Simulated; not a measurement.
One change: `CN(C)N[Si](C)(C)C` becomes `C[Si](C)(C)N`.

PBE0-D4/def2-TZVP geometries, multiplicity 1. Each molecule was computed in one conformer, which needn't be the lowest.

```csv
property,`CN(C)N[Si](C)(C)C`
LUMO energy (PBE/def2-TZVPP) / eV,0.12
HOMO energy (PBE0/def2-TZVPP) / eV,-6.42
HOMO–LUMO gap (B3LYP/def2-TZVPP) / eV,6.80
HOMO energy (B3LYP/def2-TZVPP) / eV,-6.23
HOMO energy (PBE/def2-TZVPP) / eV,-5.06
size of the dipole moment (B3LYP/def2-TZVPP) / D,0.96
```

Question: What does the change do to each property? (Estimate.)

Answer: The calculation gave: 
| property | `C[Si](C)(C)N` | shift |
| --- | --- | --- |
| LUMO energy (PBE/def2-TZVPP) / eV | 0.04 | -0.08 |
| HOMO energy (PBE0/def2-TZVPP) / eV | -6.95 | -0.53 |
| HOMO–LUMO gap (B3LYP/def2-TZVPP) / eV | 7.20 | 0.40 |
| HOMO energy (B3LYP/def2-TZVPP) / eV | -6.73 | -0.50 |
| HOMO energy (PBE/def2-TZVPP) / eV | -5.54 | -0.48 |
| size of the dipole moment (B3LYP/def2-TZVPP) / D | 0.77 | -0.19 |

With PBE0 the HOMO falls by 0.53 eV and the LUMO falls by 0.09 eV, so the gap widens by about 0.44 eV. PBE moves the HOMO by -0.48 eV and ωB97M-V by -0.54 eV. Dipoles are sizes alone; their direction can turn.

Positive LUMOs are unbound, so they and the gaps depend on the basis.

B3LYP here is the variant with VWN-RPA as its local correlation; programs differ in this.

Wall times of runs on species here (16 to 24 atoms): PBE0-D4/def2-TZVPP single point (2 runs), 2.4 to 3.9 s each on 4 to 8 threads, plus one NVIDIA H100 GPU for one of the runs; PBE0-D4/def2-TZVP vibrational analysis, 2.5 min on 8 threads. They ran on AMD EPYC 7R13 or Arm Neoverse V2. The hosts and some GPUs were shared, and the program was a development build.
